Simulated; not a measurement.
The same redistribution along the group O, S, Se.

Isolated molecules relaxed with PBE0-D4/def2-TZVP; ΔE leaves out vibrations. CCSD(T)/CBS is the MP2 limit (def2-TZVPP, def2-QZVPP) plus CCSD(T) − MP2 in def2-TZVPP, frozen cores. Functionals use def2-TZVPP. For Se outer-core shells are correlated without core-valence functions, which leaves a few kJ/mol of doubt a bond. Scalar relativity is left out up to krypton. Each species was taken in one conformer, which may not be the lowest.

```tsv
reaction	CCSD(T)/def2-SVP (eV)	MP2/CBS(def2) (eV)	ωB97X-V (eV)	PBE-D4 (eV)	CCSD(T)/CBS(def2) (eV)
`CO[SiH3]` + `CC(=N)BCl` → `COBCl` + `CC(=N)[SiH3]`	-0.64	-0.41	-0.45	-0.57	-0.43
`CS[SiH3]` + `CC(=N)BCl` → `CSBCl` + `CC(=N)[SiH3]`	-0.25	-0.18	-0.17	-0.27	-0.17
`C[Se][SiH3]` + `CC(=N)BCl` → `C[Se]BCl` + `CC(=N)[SiH3]`	-0.07	-0.07	-0.03	-0.13	-0.06
```

Largest T1 diagnostic: 0.013, for `CSBCl`.

Wall-clock times of runs on species here: CCSD(T)/def2-TZVPP single point (8 runs), 16 s to 7.9 min each. They ran on 2 to 4 threads of various Arm Neoverse processors (where recorded). Some shared hosts; development build.
